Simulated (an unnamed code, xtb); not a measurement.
## C4H9FGe: which of two isomers lies lower

We compare I, `[CH3][Ge@H]1[CH2][C@H](F)[CH2]1`, a singlet, with II, `F[C@@H]1CC[CH2][GeH2]1`, a singlet. Both are isolated molecules in the gas phase, relaxed with B3LYP-D3(BJ)/def2-SVP; the shapes shown needn't be the lowest conformers.

I (Å):

```csv
atom,x (Å),y (Å),z (Å)
C,-1.8271,-0.6369,-1.1070
C,0.5630,-1.8232,0.9230
C,1.6227,-1.4101,-0.1140
C,1.3461,0.0917,-0.3069
F,2.9247,-1.6949,0.2718
Ge,-0.5196,-0.2636,0.3068
H,-2.7202,-1.1245,-0.6877
H,-1.3844,-1.3031,-1.8622
H,-2.1389,0.2962,-1.6003
H,-1.0981,0.6694,1.3913
H,0.2044,-2.8599,0.8686
H,0.9389,-1.6191,1.9382
H,1.4486,-1.9489,-1.0638
H,1.8744,0.6682,0.4692
H,1.5823,0.5088,-1.2950
```

II (Å):

```xyz
15

C    -2.2503   -0.5384    0.5235
C    -1.0067    0.3426    0.4685
C     0.1761   -0.4728   -0.0864
C     0.3361   -1.7777    0.7221
F    -2.7327   -0.7255   -0.7785
Ge   -1.5301   -2.2937    1.1694
H    -3.0589   -0.0914    1.1228
H    -1.2058    1.2420   -0.1382
H    -0.7791    0.6841    1.4950
H     1.1020    0.1253   -0.0807
H    -0.0398   -0.7151   -1.1401
H     0.8860   -1.5973    1.6599
H     0.8776   -2.5558    0.1654
H    -1.7512   -2.5344    2.6792
H    -2.0943   -3.4726    0.3557
```

Quicker runs give these differences E(II) − E(I): GFN2-xTB −17.3 kcal/mol; HF/STO-3G −11.5 kcal/mol (at GFN2-xTB geometries); r2SCAN-D4/def2-SVP −8.0 kcal/mol (at GFN2-xTB geometries).

Task: Estimate E(II) − E(I) at the level CCSD(T)/def2-SVP + ΔMP2/def2-TZVPP.

Result: Calculated at CCSD(T)/def2-SVP + ΔMP2/def2-TZVPP: E(II) − E(I) = −2.2 kcal/mol, so structure II lies lower.

Level by level:

| level | geometry | E(II) − E(I) (kcal/mol) | departure from the last row (kcal/mol) | job, with rough time for the two |
| --- | --- | --- | --- | --- |
| GFN2-xTB | GFN2-xTB | −17.3 | −15.0 | optimisation |
| HF/STO-3G | GFN2-xTB | −11.5 | −9.3 | single point, 0.72 s |
| r2SCAN-D4/def2-SVP | GFN2-xTB | −8.0 | −5.7 | single point, 7.2 s |
| B3LYP-D3(BJ)/def2-SVP | B3LYP-D3(BJ)/def2-SVP | −6.2 | −4.0 | optimisation, 98 s |
| HF/def2-SVP | B3LYP-D3(BJ)/def2-SVP | −5.8 | −3.5 | part of the CCSD(T) run |
| MP2/def2-SVP | B3LYP-D3(BJ)/def2-SVP | −5.8 | −3.6 | part of the CCSD(T) run |
| CCSD(T)/def2-SVP | B3LYP-D3(BJ)/def2-SVP | −6.6 | −4.4 | single point |
| CCSD(T)/def2-SVP + ΔMP2/def2-TZVPP | B3LYP-D3(BJ)/def2-SVP | −2.2 |  | single point, 2.5 min |

As drawn, II has 1 C–C, 1 Ge–H in place of 1 C–Ge, 1 C–H. Structure I has a 4-membered ring, II a 5-membered ring.

None of the levels shown reverses the order. The largest departure from CCSD(T)/def2-SVP + ΔMP2/def2-TZVPP is that of GFN2-xTB, 15.0 kcal/mol. The last row adds to CCSD(T) the change of the MP2 difference between the two basis sets, here +4.4 kcal/mol, a large step that makes the value less sure.

With thermal terms from frequencies at re-optimised GFN2-xTB minima (ideal gas, soft modes damped towards free rotors, one conformer each, 298.15 K, 1 atm): on the last row, ΔE + ΔZPE = −1.8, ΔH = −2.4, ΔG = −0.9 kcal/mol.

The correlated steps freeze 14 core orbitals; the filled d shell of Ge is correlated, in a basis made for valence electrons. Run with the unnamed code, xtb 6.7.1; the last row on 4 threads of Arm Neoverse N1 on a shared host.

Wall-clock times with 15 atoms in the input: unnamed code (10 runs), 0.36 to 62 s each. They ran on 4 threads of Arm Neoverse N1. The times give a sense of scale. The machines were shared, so the times are rough. The unnamed code was a development build.
